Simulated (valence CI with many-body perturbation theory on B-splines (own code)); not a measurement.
**Og XXXVI: M1 decay**

Computed by configuration interaction combined with many-body perturbation theory (CI+MBPT): five valence electrons over a frozen Dirac-Fock core [Xe] 4f14 5d10, a basis of 7 s, 7 p, 7 d, 7 f, 4 g, 2 h functions for each j, with the one-electron correlation potential Σ1 (screened to all orders), the two-electron term Σ2, the three-electron term Σ3, Breit, model QED; selected single and double excitations, second order for the rest, scaled by the run's own slope (own B-spline code, finite nucleus).

The last digits are not significant, and no measured levels were compared; by estimate large intervals hold to a few tenths of a per cent, small ones and those within an open d or f shell to about a per cent. Among the levels kept, up to 770 cm⁻¹ of a level comes from second order outside the variational space, and about a tenth of that is noise between levels of different J, which matters for small intervals. The start configuration was taken from a lighter ion of the sequence.

Lines 1 to 50 of 120 in falling wavelength, among levels below 372330 cm⁻¹, chosen from the decays that carry over 1 % of a level's rate. Wavelengths and rates use the calculated energies. S is in atomic units (e²a₀⁴ for E2 and M2, e²a₀⁶ for E3), for M1 in squared Bohr magnetons. Weak lines are less certain than strong ones. Lines between different terms over intervals too small for the method are left out, as are lines whose strength nearly cancels.

Levels are named by their leading jj configuration (3d3/2^4 stands for four electrons in 3d with j = 3/2), which in mixed levels can hold well under half, so a name can repeat and another be missing. Letters in brackets count levels of one name in rising energy.

```csv
λ vac (Å),Upper,Lower,Type,A (s⁻¹),S (a.u.)
82700,(5f5/2^3 5f7/2^2) J=21/2,(5f5/2^3 5f7/2^2) J=19/2,M1,1.46e-02,6.72e+00
28130,(5f5/2^4 5f7/2) J=13/2,(5f5/2^4 5f7/2) J=11/2 [a],M1,5.89e-01,6.80e+00
16780,(5f5/2^3 5f7/2^2) J=17/2 [b],(5f5/2^3 5f7/2^2) J=15/2 [b],M1,1.76e+00,5.54e+00
16480,(5f5/2^4 5f7/2) J=11/2 [a],(5f5/2^4 5f7/2) J=9/2 [a],M1,3.75e+00,7.48e+00
11960,(5f5/2^4 5f7/2) J=1/2,(5f5/2^4 5f7/2) J=3/2 [a],M1,2.79e+01,3.54e+00
11020,(5f5/2^4 5f7/2) J=3/2 [b],(5f5/2^4 5f7/2) J=5/2 [b],M1,7.49e+00,1.49e+00
9241,(5f5/2^4 5f7/2) J=13/2,(5f5/2^4 5f7/2) J=15/2,M1,1.12e+01,4.59e+00
9173,(5f5/2^4 5f7/2) J=9/2 [b],(5f5/2^4 5f7/2) J=7/2 [b],M1,2.23e+01,6.37e+00
7846,(5f5/2^4 5f7/2) J=11/2 [b],(5f5/2^4 5f7/2) J=9/2 [b],M1,2.10e+01,4.51e+00
6603,(5f5/2^4 6s) J=9/2,(5f5/2^4 6s) J=7/2,M1,1.02e+02,1.09e+01
6535,(5f5/2^3 5f7/2^2) J=19/2,(5f5/2^3 5f7/2^2) J=17/2 [a],M1,4.97e+01,1.03e+01
5833,(5f5/2^4 5f7/2) J=5/2 [b],(5f5/2^4 5f7/2) J=7/2 [b],M1,4.89e+01,2.16e+00
5469,(5f5/2^3 5f7/2^2) J=17/2 [b],(5f5/2^3 5f7/2^2) J=17/2 [a],M1,1.59e+00,1.74e-01
5205,(5f5/2^4 5f7/2) J=9/2 [b],(5f5/2^4 5f7/2) J=11/2 [a],M1,2.54e+01,1.33e+00
4011,(5f5/2^4 5f7/2) J=9/2 [a],(5f5/2^4 5f7/2) J=7/2 [a],M1,3.66e+02,8.75e+00
3956,(5f5/2^4 5f7/2) J=9/2 [b],(5f5/2^4 5f7/2) J=9/2 [a],M1,3.62e+01,8.30e-01
3778,(5f5/2^3 5f7/2^2) J=17/2 [b],(5f5/2^3 5f7/2^2) J=15/2 [a],M1,2.19e+00,7.87e-02
3613,(5f5/2^3 5f7/2^2) J=13/2 [c],(5f5/2^3 5f7/2^2) J=11/2 [a],M1,1.88e+02,4.60e+00
3521,(5f5/2^4 5f7/2) J=11/2 [b],(5f5/2^4 5f7/2) J=13/2,M1,8.32e+01,1.62e+00
3202,(5f5/2^3 5f7/2^2) J=9/2 [c],(5f5/2^3 5f7/2^2) J=9/2 [a],M1,1.68e+02,2.04e+00
3129,(5f5/2^4 5f7/2) J=11/2 [b],(5f5/2^4 5f7/2) J=11/2 [a],M1,3.82e+01,5.21e-01
2958,(5f5/2^4 5f7/2) J=7/2 [b],(5f5/2^4 5f7/2) J=5/2 [a],M1,6.83e+02,5.25e+00
2630,(5f5/2^4 5f7/2) J=11/2 [b],(5f5/2^4 5f7/2) J=9/2 [a],M1,4.00e+01,3.23e-01
2544,(5f5/2^4 5f7/2) J=7/2 [b],(5f5/2^4 5f7/2) J=7/2 [a],M1,3.71e+02,1.81e+00
2116,(5f5/2^4 5f7/2) J=5/2 [b],(5f5/2^4 5f7/2) J=3/2 [a],M1,4.20e+02,8.84e-01
2085,(5f5/2^4 5f7/2) J=3/2 [b],(5f5/2^4 5f7/2) J=1/2,M1,3.76e+01,5.05e-02
2066,(5f5/2^3 5f7/2^2) J=13/2 [a],(5f5/2^4 5f7/2) J=11/2 [b],M1,2.26e+02,1.03e+00
1991,(5f5/2^4 5f7/2) J=9/2 [b],(5f5/2^4 5f7/2) J=7/2 [a],M1,2.89e+02,8.46e-01
1963,(5f5/2^4 5f7/2) J=5/2 [b],(5f5/2^4 5f7/2) J=5/2 [a],M1,3.22e+02,5.42e-01
1949,(5f5/2^4 5f7/2) J=7/2 [c],(5f5/2^4 5f7/2) J=5/2 [b],M1,4.42e+02,9.70e-01
1775,(5f5/2^4 5f7/2) J=3/2 [b],(5f5/2^4 5f7/2) J=3/2 [a],M1,6.69e+01,5.55e-02
1771,(5f5/2^4 5f7/2) J=5/2 [b],(5f5/2^4 5f7/2) J=7/2 [a],M1,2.38e+02,2.94e-01
1749,(5f5/2^3 5f7/2^2) J=11/2 [a],(5f5/2^4 5f7/2) J=9/2 [b],M1,5.17e+02,1.23e+00
1737,(5f5/2^4 5f7/2) J=7/2 [c],(5f5/2^4 5f7/2) J=9/2 [b],M1,3.35e+02,5.22e-01
1683,(5f5/2^3 5f7/2^2) J=9/2 [b],(5f5/2^4 5f7/2) J=11/2 [b],M1,6.49e+02,1.15e+00
1666,(5f5/2^4 5f7/2) J=3/2 [b],(5f5/2^4 5f7/2) J=5/2 [a],M1,5.97e+01,4.09e-02
1640,(5f5/2^3 5f7/2^2) J=3/2 [b],(5f5/2^4 5f7/2) J=3/2 [b],M1,1.75e+03,1.15e+00
1630,(5f5/2^3 5f7/2^2) J=5/2 [b],(5f5/2^4 5f7/2) J=5/2 [b],M1,1.20e+03,1.16e+00
1489,(5f5/2^3 5f7/2^2) J=7/2 [a],(5f5/2^4 5f7/2) J=7/2 [b],M1,2.87e+03,2.81e+00
1461,(5f5/2^3 5f7/2^2) J=11/2 [b],(5f5/2^4 5f7/2) J=11/2 [b],M1,9.42e+01,1.31e-01
1428,(5f5/2^3 5f7/2^2) J=3/2 [b],(5f5/2^4 5f7/2) J=5/2 [b],M1,2.38e+03,1.03e+00
1415,(5f5/2^3 5f7/2^2) J=7/2 [b],(5f5/2^4 5f7/2) J=9/2 [b],M1,2.93e+02,2.46e-01
1393,(5f5/2^3 5f7/2^2) J=9/2 [a],(5f5/2^4 5f7/2) J=9/2 [a],M1,3.05e+03,3.06e+00
1385,(5f5/2^3 5f7/2^2) J=9/2 [b],(5f5/2^4 5f7/2) J=9/2 [b],M1,5.95e+03,5.87e+00
1377,(5f5/2^3 5f7/2^2) J=15/2 [a],(5f5/2^4 5f7/2) J=13/2,M1,2.13e+03,3.30e+00
1360,(5f5/2^3 5f7/2^2) J=11/2 [c],(5f5/2^4 5f7/2) J=11/2 [b],M1,9.82e+03,1.10e+01
1340,(5f5/2^3 5f7/2 6s) J=9/2 [a],(5f5/2^4 6s) J=9/2,M1,1.18e+03,1.06e+00
1340,(5f5/2^3 5f7/2^2) J=9/2 [d],(5f5/2^4 5f7/2) J=11/2 [b],M1,1.09e+03,9.74e-01
1336,(5f5/2^3 5f7/2 6s) J=11/2 [a],(5f5/2^4 6s) J=9/2,M1,1.69e+04,1.79e+01
1309,(5f5/2^3 5f7/2^2) J=11/2 [a],(5f5/2^4 5f7/2) J=11/2 [a],M1,7.02e+03,7.00e+00
```

The run behind this took 21 min of wall time on one thread of Intel Xeon at 2.3 GHz. The host was shared with other jobs, which can slow a run.
